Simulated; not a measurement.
Reactions of AlH$_{3}$S (`[AlH2][SH]`).

Program: an electronic-structure code. Geometries: PBE0-D4/def2-TZVP. ΔE: electronic, gas phase. CCSD(T)/CBS adds triple-zeta CCSD(T) − MP2 to the extrapolated MP2 energy (def2 sets, frozen cores). This one scheme is used for every species. Double bonds are as drawn, so ΔE can hold a change between cis and trans. Functionals use def2-TZVPP. B3LYP here is the variant with VWN-RPA as its local correlation; programs differ in this. def2 core potentials past Kr. For Br, I outer-core shells are correlated without core-valence functions, which leaves a few kJ/mol of doubt a bond. Scalar relativity is left out up to krypton. One conformer a species, not always the lowest.

```json
{"reaction": "`[AlH2][SH]` + `NCF` → `FC[NH][AlH2]` + H₂S", "HF/CBS(def2) (kJ/mol)": "30", "B3LYP-D4 (kJ/mol)": "26", "B2PLYP (kJ/mol)": "27", "CCSD(T)/CBS(def2) (kJ/mol)": "28"}
{"reaction": "`[AlH2][SH]` + HBr → `[AlH2][Br]` + H₂S", "HF/CBS(def2) (kJ/mol)": "-59", "B3LYP-D4 (kJ/mol)": "-46", "B2PLYP (kJ/mol)": "-47", "CCSD(T)/CBS(def2) (kJ/mol)": "-48"}
{"reaction": "`[AlH2][SH]` + `C[SiH2]BN` → `C[SiH2]B[NH][AlH2]` + H₂S", "HF/CBS(def2) (kJ/mol)": "51", "B3LYP-D4 (kJ/mol)": "48", "B2PLYP (kJ/mol)": "52", "CCSD(T)/CBS(def2) (kJ/mol)": "49"}
{"reaction": "`[AlH2][SH]` + `CCI` → `[AlH2][CH2]CI` + H₂S", "HF/CBS(def2) (kJ/mol)": "140", "B3LYP-D4 (kJ/mol)": "128", "B2PLYP (kJ/mol)": "132", "CCSD(T)/CBS(def2) (kJ/mol)": "131"}
{"reaction": "`[AlH2][SH]` + `F/C=C\\S` → `F/C=C/[S][AlH2]` + H₂S", "HF/CBS(def2) (kJ/mol)": "33", "B3LYP-D4 (kJ/mol)": "23", "B2PLYP (kJ/mol)": "22", "CCSD(T)/CBS(def2) (kJ/mol)": "16"}
{"reaction": "`[AlH2][SH]` + `NCN` → `NC[NH][AlH2]` + H₂S", "HF/CBS(def2) (kJ/mol)": "25", "B3LYP-D4 (kJ/mol)": "18", "B2PLYP (kJ/mol)": "20", "CCSD(T)/CBS(def2) (kJ/mol)": "21"}
```

Largest T1 diagnostic: 0.013, for `F/C=C/[S][AlH2]`.

Wall-clock times of runs on species here (2 to 14 atoms): PBE0-D4/def2-TZVPP single point (14 runs), 0.25 to 4.2 s each; B3LYP-D4/def2-TZVPP single point (14 runs), 0.25 to 7 s each; PBE0-D4/def2-TZVP relaxation (14 runs), 0.6 to 41 s each; CCSD(T)/def2-TZVPP single point (14 runs), 0.3 s to 13 min each; PBE0-D4/def2-TZVP vibrational analysis (11 runs), 2.9 s to 3.2 min each. They ran on 2 to 4 threads of various AMD EPYC and Arm Neoverse processors (where recorded). Some hosts were shared with other jobs. The program was a development build.
